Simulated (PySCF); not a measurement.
H3Si, charge +1, singlet, at a GFN2-xTB geometry (a state made from the parent by changing its charge). Base run: B3LYP/6-31G (PySCF).

Input for PySCF:
```python
from pyscf import gto, scf, dft

mol = gto.M(
    atom='''
Si    0.00000000   -0.00000000   -0.00000000
H    -0.00225122    1.46487536   -0.01035909
H     1.26905148   -0.73079251   -0.03772063
H    -1.26680026   -0.73408285    0.04807972
''',
    basis='6-31g',
    charge=1,
    verbose=4,
)

mf = dft.RKS(mol)
mf.xc = 'b3lyp'
mf.kernel()
```

Variants of this job, named by their change:

| change | ΔE vs base (mEh) | grid points | electrons on the grid |
|---|---|---|---|
| base | 0.000 | 48608 | 16.00000 |
| small_rho_cutoff = 0 | 0.000 | 48608 | 16.00000 |
| grids.level = 0 | -18.685 | 3488 | 16.00354 |
| grids.atom_grid = (99, 590) | 0.000 | 129744 | 16.00000 |
| grids.radi_method = gauss_chebyshev | 0.000 | 47440 | 16.00000 |
| grids.level = 5 | 0.000 | 114176 | 16.00000 |
| grids.level = 2 | 0.000 | 28048 | 16.00000 |
| grids.becke_scheme = stratmann | 0.000 | 48608 | 16.00000 |
| grids.level = 4 | 0.000 | 76048 | 16.00000 |
| grids.prune = dft.gen_grid.sg1_prune | 0.003 | 19320 | 15.99997 |
| grids.prune = dft.gen_grid.treutler_prune | 0.000 | 43096 | 16.00000 |
